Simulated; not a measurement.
Ho IV, 64 electrons, occupied as [Xe] 4f9 6s1 (not the ground configuration). All-electron calculation, scalar-relativistic Kohn-Sham, SOGGA, spin-polarised, spherical densities, finite nucleus; open shells are filled with parallel spins first (spin-orbit coupling, left out, can overturn this in heavy ions); Fermi nuclear charge, rms radius 5.2022 fm. Program: a radial shooting solver on a logarithmic mesh with Libxc functionals.

Local quantities along the radius. ELF = 1/(1 + alpha^2) is the electron localisation function; alpha = (tau - tau_W)/tau_unif compares the Pauli kinetic energy density with that of the uniform gas (summed over spins). tau is taken from the large components.

```
   r/bohr * ELF (the largest magnitude, 0.999, reaches the edge; | marks zero)
0.0008733 |                                                      *
 0.001009 |                                                      *
 0.001174 |                                                      *
 0.001367 |                                                      *
 0.001579 |                                                      *
 0.001838 |                                                      *
 0.002122 |                                                      *
 0.002471 |                                                      *
 0.002876 |                                                      *
 0.003322 |                                                      *
 0.003867 |                                                      *
 0.004502 |                                                      *
 0.005199 |                                                      *
 0.006053 |                                                      *
 0.007047 |                                                      *
 0.008138 |                                                      *
 0.009474 |                                                     *
  0.01094 |                                                     *
  0.01274 |                                                   *
  0.01483 |                                                *
  0.01713 |                                           *
  0.01994 |                                  *
  0.02321 |                         *
   0.0268 |                   *
   0.0312 |                 *
  0.03633 |                    *
  0.04195 |                           *
  0.04884 |                                  *
   0.0564 |                                       *
  0.06566 |                                        *
  0.07644 |                                    *
  0.08828 |                             *
   0.1028 |                    *
   0.1196 |                  *
   0.1382 |                        *
   0.1609 |                                 *
   0.1858 |                                       *
   0.2163 |                                       *
   0.2518 |                              *
   0.2908 |                *
   0.3385 |            *
   0.3941 |                       *
   0.4551 |                                   *
   0.5298 |                                       *
   0.6168 |                                    *
   0.7123 |                            *
   0.8293 |                   *
   0.9577 |                  *
    1.115 |                        *
    1.298 |                               *
    1.499 |                                 *
    1.745 |                           *
    2.032 |               *
    2.346 |          *
    2.731 |              *
     3.18 |                                *
    3.672 |                                               *
    4.275 |                                                    *
    4.937 |                                                     *
    5.748 |                                                      *
    6.691 |                                                      *
    7.728 |                                                      *
```

On this mesh the ELF has minima near r = 0.031, 0.12, 0.34, 0.96, 2.3 bohr, which separate the shells, and maxima near 0.066 (0.74), 0.19 (0.72), 0.53 (0.72), 1.5 (0.61).

Self-consistent cycle (total energy in hartree, residual of the potential): 1: -12594.30650, 1e+01; 2: -12605.90475, 6e+00; 3: -12608.49747, 8e-01; 4: -12608.39251, 1e+00; 5: -12608.56869, 4e-02; 6: -12608.57276, 2e-02; 7: -12608.57279, 1e-02; 8: -12608.57282, 3e-03; 9: -12608.57283, 2e-04; 10: -12608.57283, 1e-04; 11: -12608.57283, 4e-05; 12: -12608.57283, 1e-06; 13: -12608.57283, 3e-08; 14: -12608.57283, 8e-10.

The calculation behind this took 0.28 s of wall time on one thread of Arm Neoverse V2. The host was shared with other jobs, which can slow a run.
